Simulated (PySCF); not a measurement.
C5H15BN3, charge -1, singlet, at a GFN2-xTB geometry (a state made from the parent by changing its charge) (in this run its highest filled SCF level lies above zero, so its values depend strongly on the basis, on diffuse functions most of all); PySCF with HF/STO-3G.

PySCF was given this input:
```python
from pyscf import gto, scf

mol = gto.Mole()
mol.atom = '''
    C     0.822350   -1.859073   -1.832491
    N    -0.214962   -1.147505   -1.189034
    B    -0.133021   -0.221644   -0.210595
    N    -1.364684    0.511783    0.199417
    C    -1.563353    0.984835    1.531708
    C    -2.589952    0.232913   -0.481288
    N     1.079704    0.285568    0.585451
    C     2.182781   -0.582410    0.847299
    C     1.496732    1.634317    0.367129
    H     1.035845   -2.839068   -1.349107
    H     0.524744   -2.099891   -2.875640
    H     1.809083   -1.341717   -1.912757
    H    -2.208380    0.307873    2.133064
    H    -2.055848    1.977115    1.541616
    H    -0.599502    1.065717    2.027997
    H    -3.162877    1.158902   -0.678273
    H    -3.255058   -0.443156    0.092346
    H    -2.331240   -0.252962   -1.418330
    H     2.985619   -0.534443    0.080917
    H     2.660638   -0.327417    1.815885
    H     1.827821   -1.609388    0.899366
    H     0.625231    2.245190    0.141880
    H     1.999846    2.048795    1.263741
    H     2.217427    1.740255   -0.474702
'''
mol.basis = 'sto-3g'
mol.charge = -1
mol.spin = 0
mol.verbose = 4
mol.symmetry = True
mol.build()

mf = scf.RHF(mol)
mf.kernel()
mf.analyze()
```

**Question.** What does PySCF print? Leave out banner, timings and long lists.

**Answer.** 
```
PySCF version 2.14.0

[INPUT] verbose = 4
[INPUT] num. atoms = 24
[INPUT] num. electrons = 72
[INPUT] charge = -1
[INPUT] spin (= nelec alpha-beta = 2S) = 0
[INPUT] symmetry True subgroup None
[INPUT] Mole.unit = angstrom
[INPUT] Symbol           X                Y                Z      unit          X                Y                Z       unit  Magmom
[INPUT]  1 C      0.822350000000  -1.859073000000  -1.832491000000 AA    1.554016278536  -3.513138815574  -3.462906115730 Bohr   0.0
[INPUT]  2 N     -0.214962000000  -1.147505000000  -1.189034000000 AA   -0.406219307189  -2.168470176569  -2.246948612796 Bohr   0.0
[INPUT]  3 B     -0.133021000000  -0.221644000000  -0.210595000000 AA   -0.251373258816  -0.418846457153  -0.397966873203 Bohr   0.0
[INPUT]  4 N     -1.364684000000   0.511783000000   0.199417000000 AA   -2.578879006576   0.967129705208   0.376843514582 Bohr   0.0
[INPUT]  5 C     -1.563353000000   0.984835000000   1.531708000000 AA   -2.954309006017   1.861068427886   2.894508622805 Bohr   0.0
[INPUT]  6 C     -2.589952000000   0.232913000000  -0.481288000000 AA   -4.894299955770   0.440141780851  -0.909502507040 Bohr   0.0
[INPUT]  7 N      1.079704000000   0.285568000000   0.585451000000 AA    2.040344855597   0.539645309940   1.106342049353 Bohr   0.0
[INPUT]  8 C      2.182781000000  -0.582410000000   0.847299000000 AA    4.124858279904  -1.100595392208   1.601163055618 Bohr   0.0
[INPUT]  9 C      1.496732000000   1.634317000000   0.367129000000 AA    2.828413561873   3.088411530721   0.693773262385 Bohr   0.0
[INPUT] 10 H      1.035845000000  -2.839068000000  -1.349107000000 AA    1.957463357500  -5.365060969017  -2.549442742734 Bohr   0.0
[INPUT] 11 H      0.524744000000  -2.099891000000  -2.875640000000 AA    0.991622445509  -3.968218881439  -5.434172032844 Bohr   0.0
[INPUT] 12 H      1.809083000000  -1.341717000000  -1.912757000000 AA    3.418671406607  -2.535477666673  -3.614586872845 Bohr   0.0
[INPUT] 13 H     -2.208380000000   0.307873000000   2.133064000000 AA   -4.173233378967   0.581795651148   4.030906766169 Bohr   0.0
[INPUT] 14 H     -2.055848000000   1.977115000000   1.541616000000 AA   -3.884989673735   3.736205866769   2.913232029247 Bohr   0.0
[INPUT] 15 H     -0.599502000000   1.065717000000   2.027997000000 AA   -1.132894591129   2.013913256293   3.832358911440 Bohr   0.0
[INPUT] 16 H     -3.162877000000   1.158902000000  -0.678273000000 AA   -5.976971295686   2.190007385211  -1.281750207687 Bohr   0.0
[INPUT] 17 H     -3.255058000000  -0.443156000000   0.092346000000 AA   -6.151168139575  -0.837443470458   0.174508648699 Bohr   0.0
[INPUT] 18 H     -2.331240000000  -0.252962000000  -1.418330000000 AA   -4.405405130631  -0.478028899922  -2.680255254254 Bohr   0.0
[INPUT] 19 H      2.985619000000  -0.534443000000   0.080917000000 AA    5.642002222298  -1.009950899191   0.152910968821 Bohr   0.0
[INPUT] 20 H      2.660638000000  -0.327417000000   1.815885000000 AA    5.027877136611  -0.618728458527   3.431525323706 Bohr   0.0
[INPUT] 21 H      1.827821000000  -1.609388000000   0.899366000000 AA    3.454081094729  -3.041302548162   1.699555425746 Bohr   0.0
[INPUT] 22 H      0.625231000000   2.245190000000   0.141880000000 AA    1.181515354588   4.242794197612   0.268114342553 Bohr   0.0
[INPUT] 23 H      1.999846000000   2.048795000000   1.263741000000 AA    3.779161231307   3.871661435378   2.388124382384 Bohr   0.0
[INPUT] 24 H      2.217427000000   1.740255000000  -0.474702000000 AA    4.190329731216   3.288605336905  -0.897056770783 Bohr   0.0

nuclear repulsion = 474.327464525607
point group symmetry = C1
symmetry origin: [0. 0. 0.]
symmetry axis x: [1. 0. 0.]
symmetry axis y: [0. 1. 0.]
symmetry axis z: [0. 0. 1.]
num. orbitals of irrep A = 60
number of shells = 42
number of NR pGTOs = 180
number of NR cGTOs = 60
basis = sto-3g
ecp = {}

******** <class 'pyscf.scf.hf.RHF'> ********
method = RHF
initial guess = minao
damping factor = 0
level_shift factor = 0
DIIS = <class 'pyscf.scf.diis.CDIIS'>
diis_start_cycle = 1
diis_space = 8
diis_damp = 0
SCF conv_tol = 1e-09
SCF conv_tol_grad = None
SCF max_cycles = 50
direct_scf = True
direct_scf_tol = 1e-13
Set gradient conv threshold to 3.16228e-05
Initial guess from minao.
init E= -383.107918368276
  HOMO = -0.175074399757949  LUMO = 0.235070800825282  gap/eV = 11.16062
cycle= 1 E= -381.101549340016  delta_E= 2.01  |g|= 0.67  |ddm|= 5.97
  HOMO = 0.196624705412405  LUMO = 0.722980941765626  gap/eV = 14.32288
cycle= 2 E= -381.256332801649  delta_E= -0.155  |g|= 0.222  |ddm|= 1.21
  HOMO = 0.0405666891004299  LUMO = 0.659944990325109  gap/eV = 16.85414
cycle= 3 E= -381.271375180377  delta_E= -0.015  |g|= 0.0541  |ddm|= 0.351
  HOMO = 0.0346150627742257  LUMO = 0.645024786583422  gap/eV = 16.61009
cycle= 4 E= -381.272889983984  delta_E= -0.00151  |g|= 0.0199  |ddm|= 0.117
  HOMO = 0.0352851459294743  LUMO = 0.648596801006121  gap/eV = 16.68906
cycle= 5 E= -381.273058485447  delta_E= -0.000169  |g|= 0.0049  |ddm|= 0.0363
  HOMO = 0.0363109392408241  LUMO = 0.649630643269743  gap/eV = 16.68928
cycle= 6 E= -381.273079168777  delta_E= -2.07e-05  |g|= 0.00172  |ddm|= 0.015
  HOMO = 0.0358491498579037  LUMO = 0.649211612991025  gap/eV = 16.69044
cycle= 7 E= -381.273081499692  delta_E= -2.33e-06  |g|= 0.00034  |ddm|= 0.00577
  HOMO = 0.0358627614340468  LUMO = 0.649239129685728  gap/eV = 16.69082
cycle= 8 E= -381.273081589595  delta_E= -8.99e-08  |g|= 4.97e-05  |ddm|= 0.00116
  HOMO = 0.0358779074141089  LUMO = 0.649242629441696  gap/eV = 16.69050
cycle= 9 E= -381.273081591016  delta_E= -1.42e-09  |g|= 1.23e-05  |ddm|= 0.000127
  HOMO = 0.0358776461173176  LUMO = 0.649240772959217  gap/eV = 16.69046
cycle= 10 E= -381.273081591108  delta_E= -9.2e-11  |g|= 3.71e-06  |ddm|= 3e-05
  HOMO = 0.0358785924996929  LUMO = 0.649241569490689  gap/eV = 16.69046
Extra cycle  E= -381.273081591119  delta_E= -1.14e-11  |g|= 1.76e-06  |ddm|= 8.29e-06
converged SCF energy = -381.273081591119
**** SCF Summaries ****
Total Energy =                        -381.273081591119137
Nuclear Repulsion Energy =             474.327464525607127
One-electron Energy =                -1476.090144886712551
Two-electron Energy =                  620.489598769986287
Two-electron Coulomb Energy =          676.251821157792278
DFT Exchange-Correlation Energy =      -55.762222387805991
HOMO-LUMO gap [eV] =                    16.690456737278360
**** MO energy ****
MO #1   energy= -15.0586798643185  occ= 2
MO #2   energy= -15.0569285576745  occ= 2
MO #3   energy= -14.8785659571905  occ= 2
MO #4   energy= -10.8936415189733  occ= 2
MO #5   energy= -10.8929780066016  occ= 2
MO #6   energy= -10.886806705412   occ= 2
MO #7   energy= -10.8739526418393  occ= 2
MO #8   energy= -10.8424873169199  occ= 2
MO #9   energy= -7.106590047309    occ= 2
MO #10  energy= -0.949727099570378 occ= 2
MO #11  energy= -0.9250453631437   occ= 2
MO #12  energy= -0.802725375786806 occ= 2
MO #13  energy= -0.733743469422207 occ= 2
MO #14  energy= -0.722387347986001 occ= 2
MO #15  energy= -0.634483903152636 occ= 2
MO #16  energy= -0.602586349596638 occ= 2
MO #17  energy= -0.582987286459757 occ= 2
MO #18  energy= -0.440324748406341 occ= 2
MO #19  energy= -0.419019777753977 occ= 2
MO #20  energy= -0.403909924690992 occ= 2
MO #21  energy= -0.397825377282674 occ= 2
MO #22  energy= -0.376650849817562 occ= 2
MO #23  energy= -0.363196218099389 occ= 2
MO #24  energy= -0.340149867726088 occ= 2
MO #25  energy= -0.327498635760401 occ= 2
MO #26  energy= -0.322934895485779 occ= 2
MO #27  energy= -0.320535708368536 occ= 2
MO #28  energy= -0.291992760727375 occ= 2
MO #29  energy= -0.283232631563895 occ= 2
MO #30  energy= -0.271088282021388 occ= 2
MO #31  energy= -0.227688597518773 occ= 2
MO #32  energy= -0.197485600191176 occ= 2
MO #33  energy= -0.114638317883025 occ= 2
MO #34  energy= -0.0606868234672375 occ= 2
MO #35  energy= 0.0118247250341579 occ= 2
MO #36  energy= 0.0358785924996929 occ= 2
MO #37  energy= 0.649241569490689  occ= 0
MO #38  energy= 0.800318160769396  occ= 0
MO #39  energy= 0.810286262676344  occ= 0
MO #40  energy= 0.825724991599405  occ= 0
MO #41  energy= 0.827841070598368  occ= 0
MO #42  energy= 0.844452238952298  occ= 0
MO #43  energy= 0.855489653120326  occ= 0
MO #44  energy= 0.857018031601814  occ= 0
 ** Mulliken pop on meta-lowdin orthogonal AOs  **
 ** Mulliken pop  **
 ** Mulliken atomic charges  **
charge of    0C =     -0.01088
charge of    1N =     -0.45938
charge of    2B =      0.09793
charge of    3N =     -0.24373
charge of    4C =     -0.02132
charge of    5C =     -0.02218
charge of    6N =     -0.26467
charge of    7C =     -0.01658
charge of    8C =     -0.01849
charge of    9H =     -0.02717
charge of   10H =     -0.02824
charge of   11H =     -0.03025
charge of   12H =     -0.01302
charge of   13H =     -0.01237
charge of   14H =      0.03538
charge of   15H =     -0.01572
charge of   16H =     -0.01272
charge of   17H =      0.05140
charge of   18H =     -0.00766
charge of   19H =     -0.01155
charge of   20H =      0.02536
charge of   21H =      0.02772
charge of   22H =     -0.01029
charge of   23H =     -0.01157

WARN: System has nonzero charge -1; the dipole moment is origin-dependent.
Location of origin: [0. 0. 0.]

Dipole moment(X, Y, Z, Debye):  1.09973,  2.15191,  2.38376
```
